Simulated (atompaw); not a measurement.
Pseudopotential generation for N: PAW (atompaw), PBE, scalar-relativistic.

```json
{"Element": "N (Z = 7)", "Generator": "atompaw 4.2.0.5", "Type": "PAW", "Functional": "PBE", "Relativity": "scalar-relativistic", "Frozen core": "none", "Valence charge": "7", "Reference configuration": "1s2 2s2 2p3", "Partial waves": "1s (bound): rc 0.40 bohr; 2s (bound): rc 0.35 bohr; 2p (bound): rc 1.40 bohr; 2p channel at 2.25 Ry: rc 1.60 bohr; 3d channel at 0.35 Ry: rc 1.60 bohr", "Local potential": "vpsmatchnc scheme with l = 3 at 1 Ry, radius 1.20 bohr", "Core correction": "none", "Augmentation charge": "gaussian compensation charge, radius 1.50 bohr; PAW radius 1.60 bohr; waves and projectors: custom polynom2 7 10 vanderbiltortho"}
```

All-electron outer shells of the reference configuration (PBE, scalar-relativistic, ld1.x):

```csv
shell,level (eV),outermost node (bohr),outermost maximum (bohr)
1s,-384.72,–,0.15
2s,-18.58,0.32,1.02
2p,-7.09,–,0.98
```

Problem. Does this generation succeed?

Solution. No. atompaw 4.2.0.5 stopped with "atompaw: The overlap operator has at least one negative eigenvalue!": the overlap operator built from these waves and projectors is not positive definite.

Cost: the atompaw run behind this lasted 1.7 s of wall time on one thread (processor not recorded).
